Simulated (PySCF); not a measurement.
This PySCF input asks for the NMR shieldings of `C1N([SiH2]C([SiH3])[SiH3])CCC1`, C₅H₁₇NSi₃; the geometry comes from PBE0-D3(BJ)/def2-SVP.

```python
import basis_set_exchange as bse
import numpy as np
from pyscf import gto, dft
from pyscf.prop import nmr

atoms = """
Si   -4.013171    0.313146   -0.067981
C    -2.185804    0.744862   -0.172982
Si   -1.533507    0.680216   -1.939599
Si   -1.123636   -0.388997    0.899385
N     0.535954   -0.357909    0.406258
C     1.279329   -1.476537   -0.163472
C     2.530395   -0.820391   -0.735118
C     2.801656    0.293431    0.270496
C     1.398197    0.804070    0.596276
H    -4.426766    0.072372    1.351001
H    -4.857136    1.414098   -0.626250
H    -4.285635   -0.934397   -0.847340
H    -2.069851    1.780338    0.196950
H    -1.299031   -0.740697   -2.345228
H    -0.256901    1.443963   -2.081452
H    -2.525881    1.265175   -2.897719
H    -1.599701   -1.797127    0.740530
H    -1.273011    0.042244    2.327626
H     1.558078   -2.225897    0.604775
H     0.694061   -2.005309   -0.933513
H     2.307527   -0.390495   -1.725666
H     3.368211   -1.523361   -0.851014
H     3.270287   -0.126593    1.175596
H     3.463734    1.084107   -0.111001
H     1.119043    1.631452   -0.086207
H     1.334819    1.203075    1.625008
"""
names = dict.fromkeys(["Si", "C", "N", "H"], "pcSseg-1")
basis = {el: gto.basis.parse(bse.get_basis(n, elements=[el], fmt="nwchem")) for el, n in names.items()}
mol = gto.M(atom=atoms, basis=basis, charge=0, verbose=0)
mf = dft.RKS(mol, xc="PBE0")
mf.grids.level = 2
mf.grids.alignment = dft.numint.BLKSIZE   # the property module wants whole blocks of grid points
mf.conv_tol = 1e-9
mf.kernel()

calc = nmr.RKS(mf)   # GIAO
C = mf.mo_coeff
Co = C[:, mf.mo_occ > 0]
resp = mf.gen_response(singlet=True, hermi=2)
def vind(x):   # induced exchange potential for any number of trial vectors
    d = np.einsum("pi,xij,qj->xpq", C, 2 * x.reshape(-1, C.shape[1], Co.shape[1]), Co, optimize=True)
    return np.einsum("xpq,pi,qj->xij", resp(d - d.transpose(0, 2, 1)), C, Co, optimize=True).ravel()
mo1, _ = nmr.rhf.solve_mo1(calc, with_cphf=vind)
sigma = calc.kernel(mo1)
for i, s in enumerate(sigma):   # ppm
    print("%2d %-2s %9.2f" % (i, mol.atom_pure_symbol(i), np.trace(s) / 3))
```

**Question.** Give the expected output.

**Answer.** 
```
 0 Si    423.22
 1 C     202.90
 2 Si    419.53
 3 Si    381.70
 4 N     227.21
 5 C     130.89
 6 C     154.10
 7 C     153.64
 8 C     135.31
 9 H      27.32
10 H      27.28
11 H      27.50
12 H      31.62
13 H      27.44
14 H      27.26
15 H      27.32
16 H      26.67
17 H      26.36
18 H      28.24
19 H      28.00
20 H      29.60
21 H      29.62
22 H      29.56
23 H      29.43
24 H      28.24
25 H      28.35
```

These numbers come from an equivalent density-fitted implementation of the same equations, which agrees with the script to about 0.01 ppm for H and up to a few tenths of a ppm for heavy atoms, so last digits may differ.

**Question.** Turn these shieldings into chemical shifts. Referencing at the same level of theory: ²⁹Si (351.99 ppm), ¹³C (184.41 ppm), ¹H (31.27 ppm) vs TMS; ¹⁵N (265.67 ppm) vs NH3.

**Answer.** Averaging equivalent atoms: Si 3: -29.7; Si 0/2: -69.4; C 5/8: 51.3; C 6/7: 30.5; C 1: -18.5; N 4: 38.5; H 16/17: 4.75; H 9/10/11/13/14/15: 3.91; H 18/19/24/25: 3.06; H 20/21/22/23: 1.72; H 12: -0.35 ppm. Experimental scales use liquid or dissolved standards, which lie at an offset from isolated NH3 (liquid NH3: subtract about 20 ppm).

Size and cost of the density-fitted run: 259 basis functions, 73 s wall time on 1 thread of an Arm Neoverse V2, shared host; peak memory 1.2 GiB.
